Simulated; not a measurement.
**Abstraction of F: SiH3F + SiH(SiH3)F → SiH3 + SiH(SiH3)F2**

Species: SiH3F `F[SiH3]`, singlet; SiH(SiH3)F, doublet; SiH3 (silyl radical) `[SiH3]`, doublet; SiH(SiH3)F2, singlet. A radical takes F: the energy is the difference in strength between two Si–F bonds in different surroundings.

Shapes, held fixed at every level: PBE0-D4/def2-TZVP. Programs: an electronic-structure code. The zero-point and thermal change to 298 K, harmonic and unscaled (PBE0-D4/def2-TZVP), is -2.9 kJ/mol.

| level | kind | ΔH(298 K) (kJ/mol) | less CCSD(T)/CBS estimate | core time (sum over the molecules) |
| --- | --- | --- | --- | --- |
| HF/def2-TZVPP | Hartree–Fock | -20.2 | -0.3 | – |
| r2SCAN-D4/def2-TZVPP | meta-GGA | -21.3 | -1.4 | 30 s |
| BHLYP-D4/def2-TZVPP | global hybrid | -18.6 | +1.3 | 18 s |
| PBE0-D4/def2-TZVPP | global hybrid | -19.6 | +0.3 | 18 s |
| MP2/def2-SVP | perturbation theory | -26.1 | -6.2 | – |
| CCSD(T)/def2-SVP | coupled cluster or CI | -25.7 | -5.8 | 14 s |
| CCSD(T)/def2-TZVPP | coupled cluster or CI | -22.4 | -2.5 | 3.3 min |
| CCSD(T)/CBS estimate | coupled cluster or CI | -19.9 | 0.0 | 5.6 min |

The highest level, CCSD(T)/CBS estimate, gives ΔH(298 K) = -19.9 kJ/mol; the levels span -26.1 to -18.6. The column of differences is taken from that level and isn't an error. No measured value is set beside it here. Open shells run unrestricted unless RO is named. The CBS estimate extrapolates MP2 from def2-TZVPP and def2-QZVPP and adds CCSD(T) − MP2 in the triple-zeta set, cores frozen. Core time is wall time times threads, on shared x86 and Arm servers, and rough.

Cost: 24 of the runs behind this (inputs of 4 to 8 atoms) needed 0.25 s to 1.9 min of wall time each (median 3.2 s), on 2 threads of AMD EPYC 7R13 (where recorded), plus one NVIDIA H100 GPU for one of the runs. For example: CCSD(T)/def2-SVP single point (4 runs), 0.25 to 3.5 s each on 2 threads; PBE0-D4/def2-TZVP vibrational analysis (4 runs), 7.5 s to 1.9 min each on 2 threads. Each time covers all that its run computed. Some hosts and some GPUs were shared, so the times are rough. The program was a development build.
